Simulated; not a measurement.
The numbers below are computed, except where a source is named.
The aluminium ion Al3+, configuration [Ne] (the NIST ground configuration).

Level of theory: Dirac Kohn-Sham, BLYP, spin-unpolarised, spherical densities, finite nucleus; Fermi nuclear charge, rms radius 3.061 fm (a radial shooting solver on a logarithmic mesh with Libxc functionals).

Energy parts (eV):
part                      energy
total                  -6554.348
kinetic                 6570.000
electron-nucleus      -15325.580
Hartree                 2687.465
exchange-correlation    -486.232

Orbitals (lengths in bohr, moments of r in powers of bohr):
orbital,occ.,eigenvalue (eV),<r>,<1/r>,<r^2>,small-component weight
1s1/2,2,-1547.920,0.1202,12.63,0.01946,2.11e-03
2s1/2,2,-142.4851,0.6234,2.350,0.4655,2.89e-04
2p1/2,2,-104.4719,0.5960,2.233,0.4503,2.68e-04
2p3/2,4,-104.0225,0.5982,2.222,0.4534,2.67e-04
3s1/2,0,-33.8424,2.023,0.6776,4.660,5.13e-05

The highest occupied level is 2p3/2 at -104.02 eV. The density falls to 0.001 e/bohr^3 at r = 1.98 bohr. The electron density at the nucleus is 1498 e/bohr^3.

Time and hardware: the run behind this took 0.07 s of wall time on one thread (processor not recorded).
